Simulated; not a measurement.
`C[N](C)[Zr]([CH3])([CH3])[F]` at its PBE0-D4/def2-TZVP geometry, where that method's forces vanish. Charge 0, multiplicity 1. Zr: def2 effective core potential.

| atom | x (Å) | y (Å) | z (Å) |
| --- | --- | --- | --- |
| C1 | -1.559 | 0.787 | -0.531 |
| N2 | -0.797 | 0.481 | 0.657 |
| C3 | -1.429 | 0.928 | 1.872 |
| Zr4 | 0.948 | -0.483 | 0.381 |
| C5 | 2.169 | 0.775 | -1.001 |
| C6 | 0.487 | -2.343 | -0.763 |
| F7 | 1.876 | -0.854 | 2.016 |
| H8 | -1.707 | 1.869 | -0.651 |
| H9 | -2.548 | 0.308 | -0.513 |
| H10 | -1.045 | 0.430 | -1.432 |
| H11 | -1.577 | 2.017 | 1.871 |
| H12 | -2.414 | 0.461 | 2.008 |
| H13 | -0.817 | 0.675 | 2.742 |
| H14 | 3.042 | 0.215 | -1.360 |
| H15 | 1.605 | 1.102 | -1.882 |
| H16 | 2.544 | 1.677 | -0.503 |
| H17 | -0.173 | -3.016 | -0.202 |
| H18 | -0.008 | -2.126 | -1.717 |
| H19 | 1.404 | -2.901 | -0.991 |

**Question.** For each bond, give half the difference of the two atoms' forces along it (eV/Å; positive pushes the atoms apart) under PBE-D4, r2SCAN-D4, B3LYP-D4, ωB97M-V in def2-TZVPP. (Estimate.)

**Answer.** Computed: 
```json
{"bond": "C1–H9", "length (Å)": "1.099", "PBE-D4": "0.11", "r2SCAN-D4": "-0.03", "B3LYP-D4": "-0.08", "ωB97M-V": "-0.12"}
{"bond": "N2–C3", "length (Å)": "1.441", "PBE-D4": "0.05", "r2SCAN-D4": "0.10", "B3LYP-D4": "0.16", "ωB97M-V": "0.25"}
{"bond": "N2–Zr4", "length (Å)": "2.012", "PBE-D4": "0.04", "r2SCAN-D4": "0.03", "B3LYP-D4": "0.01", "ωB97M-V": "-0.17"}
{"bond": "C3–H11", "length (Å)": "1.099", "PBE-D4": "0.11", "r2SCAN-D4": "-0.03", "B3LYP-D4": "-0.07", "ωB97M-V": "-0.12"}
{"bond": "C3–H13", "length (Å)": "1.093", "PBE-D4": "0.07", "r2SCAN-D4": "-0.05", "B3LYP-D4": "-0.10", "ωB97M-V": "-0.08"}
{"bond": "Zr4–C5", "length (Å)": "2.232", "PBE-D4": "-0.09", "r2SCAN-D4": "0.00", "B3LYP-D4": "0.09", "ωB97M-V": "0.03"}
{"bond": "Zr4–F7", "length (Å)": "1.916", "PBE-D4": "0.15", "r2SCAN-D4": "0.03", "B3LYP-D4": "0.13", "ωB97M-V": "0.04"}
{"bond": "C5–H14", "length (Å)": "1.098", "PBE-D4": "0.12", "r2SCAN-D4": "-0.01", "B3LYP-D4": "-0.06", "ωB97M-V": "-0.06"}
{"bond": "C5–H15", "length (Å)": "1.096", "PBE-D4": "0.11", "r2SCAN-D4": "-0.02", "B3LYP-D4": "-0.06", "ωB97M-V": "-0.04"}
{"bond": "C5–H16", "length (Å)": "1.097", "PBE-D4": "0.12", "r2SCAN-D4": "-0.01", "B3LYP-D4": "-0.06", "ωB97M-V": "-0.05"}
{"bond": "C6–H17", "length (Å)": "1.097", "PBE-D4": "0.12", "r2SCAN-D4": "-0.01", "B3LYP-D4": "-0.06", "ωB97M-V": "-0.05"}
{"bond": "C6–H18", "length (Å)": "1.097", "PBE-D4": "0.11", "r2SCAN-D4": "-0.02", "B3LYP-D4": "-0.07", "ωB97M-V": "-0.04"}
{"bond": "C6–H19", "length (Å)": "1.097", "PBE-D4": "0.12", "r2SCAN-D4": "-0.01", "B3LYP-D4": "-0.06", "ωB97M-V": "-0.06"}
```

B3LYP here is the variant with VWN-RPA as its local correlation; programs differ in this.

Wall times of runs on this molecule (19 atoms): B3LYP-D4/def2-TZVPP single point, 7.5 s; r2SCAN-D4/def2-TZVPP single point, 10 s; PBE0-D4/def2-TZVPP single point, 11 s; wB97M-V/def2-TZVPP single point, 13 s; B97M-V/def2-TZVPP single point, 15 s; PBE0-D4/def2-TZVP relaxation, 84 s. They ran on one NVIDIA H100 GPU, with 2 threads (processor not recorded). Some GPUs were shared, and the program was a development build.
